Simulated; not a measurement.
Two members of one family (Oligo(phenylene ethynylene), aryl ends), computed with an electronic-structure code in the gas phase. Binding counts from free atoms in the multiplicity of their measured ground term, without zero-point energy. The structures are stationary points that may keep the symmetry of their start.

First: COc1ccc(-c2ccc(C#Cc3ccc(C#Cc4ccc(C#Cc5ccc(C#Cc6ccc(C(F)=C(F)F)cc6)cc5)cc4)cc3)cc2)cc1 (singlet, charge 0, r2SCAN-D4/def2-SVP geometry).

```xyz
78

C     9.808    6.876  -14.866
O     8.884    7.591  -14.073
C     8.284    6.943  -13.048
C     7.365    7.696  -12.294
C     6.699    7.117  -11.221
C     6.919    5.771  -10.857
C     6.207    5.161   -9.717
C     5.849    5.924   -8.586
C     5.178    5.356   -7.510
C     4.834    3.984   -7.518
C     4.146    3.399   -6.424
C     3.548    2.895   -5.481
C     2.854    2.313   -4.391
C     2.591    0.922   -4.358
C     1.909    0.354   -3.291
C     1.457    1.151   -2.212
C     0.756    0.573   -1.126
C     0.147    0.074   -0.185
C    -0.557   -0.499    0.901
C    -1.155    0.321    1.890
C    -1.848   -0.238    2.953
C    -1.970   -1.644    3.078
C    -2.675   -2.214    4.165
C    -3.286   -2.706    5.108
C    -3.990   -3.272    6.199
C    -4.720   -2.451    7.094
C    -5.410   -3.004    8.161
C    -5.399   -4.403    8.385
C    -6.102   -4.967    9.478
C    -6.710   -5.454   10.424
C    -7.412   -6.016   11.520
C    -7.326   -7.397   11.809
C    -8.015   -7.943   12.884
C    -8.820   -7.136   13.716
C    -9.513   -7.773   14.825
F    -9.303   -9.097   14.968
C   -10.346   -7.232   15.738
F   -10.912   -7.923   16.698
F   -10.688   -5.961   15.777
C    -8.909   -5.754   13.430
C    -8.219   -5.209   12.357
C    -4.669   -5.224    7.491
C    -3.981   -4.671    6.421
C    -1.370   -2.464    2.092
C    -0.681   -1.904    1.027
C     1.720    2.542   -2.246
C     2.405    3.110   -3.310
C     5.191    3.213   -8.648
C     5.861    3.793   -9.719
C     7.840    5.036  -11.623
C     8.520    5.603  -12.704
H     9.334    6.008  -15.360
H    10.669    6.523  -14.269
H    10.165    7.575  -15.633
H     7.184    8.734  -12.584
H     5.968    7.715  -10.668
H     6.130    6.980   -8.539
H     4.919    5.963   -6.639
H     2.933    0.298   -5.186
H     1.710   -0.721   -3.275
H    -1.066    1.407    1.802
H    -2.307    0.404    3.709
H    -4.735   -1.370    6.931
H    -5.971   -2.362    8.845
H    -6.707   -8.036   11.175
H    -7.935   -9.011   13.093
H    -9.520   -5.098   14.051
H    -8.296   -4.139   12.147
H    -4.654   -6.304    7.655
H    -3.421   -5.313    5.737
H    -1.458   -3.550    2.179
H    -0.223   -2.546    0.270
H     1.376    3.167   -1.417
H     2.603    4.185   -3.326
H     4.922    2.154   -8.675
H     6.095    3.180  -10.594
H     8.059    3.999  -11.353
H     9.238    4.995  -13.259
```

| level | HOMO (eV) | LUMO (eV) | gap (eV) | binding per atom (eV) |
| --- | --- | --- | --- | --- |
| PBE-D4/def2-SVP | -4.85 | -2.99 | 1.86 | 5.72 |
| PBE0-D4/def2-SVP | -5.66 | -2.46 | 3.20 | 5.57 |

Second: C63H35F3O (singlet, charge 0, r2SCAN-D4/def2-SVP geometry).

Cartesian coordinates in Å:
```
C -0.146 -24.038 8.719
O 0.727 -23.088 9.295
C 0.612 -21.796 8.911
C 1.500 -20.888 9.519
C 1.461 -19.541 9.184
C 0.537 -19.044 8.239
C 0.502 -17.613 7.880
C 1.681 -16.836 7.865
C 1.658 -15.490 7.515
C 0.442 -14.857 7.165
C 0.416 -13.490 6.790
C 0.398 -12.312 6.452
C 0.384 -10.957 6.039
C 1.593 -10.247 5.844
C 1.582 -8.929 5.413
C 0.361 -8.259 5.162
C 0.351 -6.922 4.695
C 0.344 -5.772 4.269
C 0.340 -4.455 3.748
C -0.862 -3.710 3.668
C -0.871 -2.431 3.130
C 0.322 -1.843 2.644
C 0.309 -0.553 2.060
C 0.293 0.554 1.531
C 0.270 1.817 0.890
C -0.881 2.640 0.947
C -0.912 3.862 0.292
C 0.204 4.313 -0.452
C 0.160 5.544 -1.152
C 0.114 6.597 -1.780
C 0.052 7.797 -2.529
C -1.062 8.664 -2.419
C -1.134 9.825 -3.174
C -0.096 10.169 -4.074
C -0.181 11.340 -4.866
C -0.261 12.342 -5.568
C -0.361 13.489 -6.394
C -1.460 14.374 -6.278
C -1.565 15.487 -7.099
C -0.576 15.763 -8.075
C -0.689 16.891 -8.924
C -0.792 17.861 -9.666
C -0.912 18.979 -10.529
C 0.040 19.213 -11.549
C -0.074 20.302 -12.401
C -1.150 21.208 -12.268
C -1.335 22.369 -13.126
F -2.414 23.131 -12.864
C -0.577 22.800 -14.156
F -0.855 23.873 -14.858
F 0.518 22.204 -14.580
C -2.101 20.978 -11.252
C -1.986 19.887 -10.400
C 0.526 14.881 -8.187
C 0.632 13.769 -7.363
C 1.023 9.308 -4.175
C 1.097 8.149 -3.417
C 1.360 3.496 -0.500
C 1.393 2.275 0.159
C 1.526 -2.583 2.735
C 1.535 -3.859 3.278
C -0.849 -8.963 5.370
C -0.837 -10.284 5.797
C -0.743 -15.629 7.186
C -0.707 -16.973 7.537
C -0.343 -19.966 7.646
C -0.315 -21.325 7.967
H -1.204 -23.804 8.939
H -0.012 -24.100 7.624
H 0.109 -25.006 9.169
H 2.205 -21.271 10.260
H 2.143 -18.851 9.689
H 2.639 -17.308 8.100
H 2.584 -14.910 7.495
H 2.542 -10.757 6.032
H 2.522 -8.392 5.259
H -1.790 -4.159 4.032
H -1.804 -1.867 3.067
H -1.751 2.296 1.513
H -1.808 4.487 0.339
H -1.871 8.404 -1.732
H -2.001 10.486 -3.086
H -2.230 14.167 -5.530
H -2.418 16.162 -7.003
H 0.878 18.520 -11.662
H 0.680 20.448 -13.175
H -2.938 21.670 -11.137
H -2.732 19.723 -9.617
H 1.296 15.086 -8.935
H 1.485 13.092 -7.461
H 1.832 9.567 -4.864
H 1.962 7.488 -3.506
H 2.228 3.837 -1.070
H 2.287 1.649 0.111
H 2.452 -2.136 2.365
H 2.468 -4.424 3.339
H -1.797 -8.455 5.181
H -1.777 -10.821 5.947
H -1.693 -15.151 6.930
H -1.643 -17.539 7.571
H -1.052 -19.622 6.886
H -1.009 -22.005 7.467
```

**Question.** Estimate the same table for the second.

**Answer.** 
| level | HOMO (eV) | LUMO (eV) | gap (eV) | binding per atom (eV) |
| --- | --- | --- | --- | --- |
| PBE-D4/def2-SVP | -4.84 | -3.09 | 1.75 | 5.77 |
| PBE0-D4/def2-SVP | -5.64 | -2.57 | 3.08 | 5.63 |

Run times: 13 timed runs behind this (inputs of 78 to 102 atoms) took 10 s to 7.6 min of wall time each (median 18 s), on one NVIDIA H100 GPU, with 5 to 11 threads of AMD EPYC 7R13. Of these: PBE-D4/def2-SVP single point (5 runs), 10 to 18 s each; PBE0-D4/def2-SVP single point (5 runs), 14 to 32 s each; r2SCAN-D4/def2-SVP relaxation (2 runs), 2.8 to 7.6 min each. Launch command of the longest: `dft run in.yaml --threads 5 --pin off --events-out ev --progress --plain --max-ram 66560MiB --backend cuda --devices 0, --max-vram 37GiB`. Each time covers all that its run computed. The hosts and some GPUs were shared with other jobs. The program was a development build.
